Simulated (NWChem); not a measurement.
|  | SMILES | formula | geometry optimised at |
|---|---|---|---|
| A | [SH][Zn][Cl] | ZnHSCl | PBE0/def2-SVP |
| B | [SH][Sr][Cl] | SrHSCl | PBE0/def2-SVP |
| C | [CH3][Ga]([CH3])[F] | C2H6FGa | PBE0/def2-SVP |
| D | [F][Bi]([CH3])[CH3] | C2H6BiF | PBE0/def2-SVP |

**Question.** Rank by vertical ionisation energy (ΔSCF), lowest first, as NWChem gives it at PBE0/def2-SVP; def2 core potentials past Kr. Flexible species stand in one conformer each, which need not be the lowest.

**Answer.** B (8.63 eV), D (9.12 eV), A (9.87 eV), C (10.08 eV)
